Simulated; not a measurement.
Results of a calculation; reference values are marked as such.
Sg+, configuration [Rn] 5f14 6d2 7s2 7d1 (not the ground configuration).

Level of theory: scalar-relativistic Kohn-Sham, PBE, spin-polarised, spherical densities, point nucleus; open shells are filled with parallel spins first (spin-orbit coupling, left out, can overturn this in heavy ions) (a radial shooting solver on a logarithmic mesh with Libxc functionals).

Energy parts (hartree):
total: -40533.5767
kinetic: 51908.9402
electron-nucleus: -106448.1847
Hartree: 14620.4069
exchange-correlation: -614.7392

Orbitals (lengths in bohr, moments of r in powers of bohr; <r^-3> diverges for s and p1/2; r(max) is where P^2 peaks; r(90%) holds 90 % of the orbital's charge):
orbital  occ.  eigenvalue (hartree)  r(90%)   <1/r>  <r^-3>    r(max)
1s down     1             -6120.611  0.0204   165.8       -  0.006025
1s up       1             -6120.611  0.0204   165.8       -  0.006025
2s up       1             -1213.726  0.0716   39.04       -   0.03796
2s down     1             -1213.724  0.0716   39.04       -   0.03796
2p up       3             -941.2729  0.0734   29.09   89420   0.03433
2p down     3             -941.2712  0.0734   29.09   89420   0.03433
3s up       1             -320.2452   0.174   14.05       -    0.1090
3s down     1             -320.2448   0.174   14.05       -    0.1090
3p up       3             -247.0274   0.189   11.35   22980    0.1161
3p down     3             -247.0269   0.189   11.35   22980    0.1161
3d up       5             -198.2267   0.179   10.31    2178   0.09578
3d down     5             -198.2256   0.179   10.31    2178   0.09578
4s up       1             -88.75951   0.361   6.147       -    0.2417
4s down     1             -88.75810   0.361   6.147       -    0.2417
4p up       3             -65.05955   0.403   5.114    6500    0.2667
4p down     3             -65.05828   0.403   5.114    6500    0.2667
4d up       5             -46.46131   0.425   4.596   576.0    0.2692
4d down     5             -46.45977   0.425   4.596   576.0    0.2692
4f up       7             -28.40339   0.421   4.249   134.5    0.2283
4f down     7             -28.40196   0.421   4.249   134.5    0.2283
5s up       1             -21.95734   0.710   2.878       -    0.4863
5s down     1             -21.95381   0.710   2.878       -    0.4863
5p up       3             -14.23247   0.821   2.388    1766    0.5517
5p down     3             -14.22954   0.821   2.388    1765    0.5517
5d up       5              -7.66503   0.957   2.022   134.4    0.6104
5d down     5              -7.66220   0.957   2.022   134.4    0.6105
6s up       1              -3.92575    1.52   1.250       -    0.9954
6s down     1              -3.90718    1.52   1.254       -    0.9939
6p up       3              -2.04802    1.95  0.9547   296.7     1.217
6p down     3              -2.01095    1.94  0.9610   302.0     1.212
5f up       7              -1.65811    1.33   1.521   19.72    0.7035
5f down     7              -1.64876    1.32   1.526   19.85    0.7032
7s up       1              -0.68507    3.76  0.4813       -     2.353
7s down     1              -0.64081    3.82  0.4738       -     2.369
6d up       2              -0.63559    3.04  0.6259   11.61     1.669
6d down     0              -0.58505    3.08  0.6242   11.64     1.661
7d up       1              -0.14994    9.15  0.1934   1.008     5.832

The highest occupied level is 7d up at -4.080 eV. The configuration is held as typed, so some empty levels lie below it. Spin moment in Bohr magnetons: 3. Summed over all electrons, <r^2> = 108.7 bohr^2, which gives a Langevin (diamagnetic) susceptibility term of -86.1 x 10^-6 cm^3/mol. The density falls to 0.001 e/bohr^3 at r = 4.64 bohr.

Time and hardware: the run behind this took 0.58 s (wall time) on one thread (processor not recorded).
